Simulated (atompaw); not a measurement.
## Plane-wave convergence, PAW (atompaw) potential for Mo

Mo, PAW, made with atompaw 4.2.0.5 (LDA (PW92), scalar-relativistic). Core [Ar] 3d10, reference 4s2 4p6 4d5 5s0.75 5p0 (charge +0.25). Waves: 4s (bound): rc 2.05 bohr; 5s (bound): rc 2.50 bohr; 4p (bound): rc 1.70 bohr; 5p (bound, empty): rc 2.50 bohr; 4d (bound): rc 2.50 bohr; 4d channel at 4.2 Ry: rc 2.20 bohr; 4f channel at 0.35 Ry: rc 2.50 bohr. Local part: bessel scheme, radius 1.65 bohr. Core correction: smooth core density matched at 1.95 bohr. Augmentation charge: besselshape compensation charge, radius 2.05 bohr; PAW radius 2.50 bohr; waves and projectors: custom rrkj gramschmidtortho.

The pseudo-atom Hamiltonian at the reference potential is diagonalised in spherical Bessel functions j_l(qr) that vanish at 20 bohr, with q² up to the cutoff. All-electron valence levels (Ry): 4s -4.8520, 5s -0.4198, 4p -2.9537, 5p -0.1697, 4d -0.4049.

Problem. How do the lowest levels (Ry) of each channel move with the cutoff, and are there ghosts?

Solution.

```csv
cutoff (Ry),s #1,s #2,s #3,p #1,p #2,p #3,d #1,f #1,Σ f·Δε (mRy)
8,-4.7874,-0.4196,-0.0390,-0.4124,-0.1650,0.0078,-0.2554,0.0698,16125.3
10,-4.8361,-0.4197,-0.0390,-1.7936,-0.1696,0.0075,-0.3553,0.0698,7241.4
15,-4.8513,-0.4198,-0.0390,-2.8233,-0.1696,0.0075,-0.4031,0.0698,793.6
18,-4.8514,-0.4198,-0.0390,-2.9035,-0.1697,0.0075,-0.4046,0.0698,304.3
21,-4.8516,-0.4198,-0.0390,-2.9366,-0.1697,0.0075,-0.4046,0.0698,105.1
30,-4.8519,-0.4198,-0.0390,-2.9532,-0.1697,0.0075,-0.4049,0.0698,3.9
35,-4.8519,-0.4198,-0.0390,-2.9533,-0.1697,0.0075,-0.4049,0.0698,3.5
40,-4.8520,-0.4198,-0.0390,-2.9534,-0.1697,0.0075,-0.4049,0.0698,2.6
45,-4.8520,-0.4198,-0.0390,-2.9536,-0.1697,0.0075,-0.4049,0.0698,1.1
55,-4.8520,-0.4198,-0.0390,-2.9537,-0.1697,0.0075,-0.4049,0.0698,0.4
60,-4.8520,-0.4198,-0.0390,-2.9537,-0.1697,0.0075,-0.4049,0.0698,0.4
400,-4.8520,-0.4198,-0.0390,-2.9538,-0.1697,0.0075,-0.4049,0.0698,0.0
```

Result: no extra level below or beside the all-electron valence levels (s, p, d, f tested); 10 mRy is reached at 30 Ry and 1 mRy at 50 Ry.

The atompaw run behind this took 5.4 s of wall time on one thread (processor not recorded).
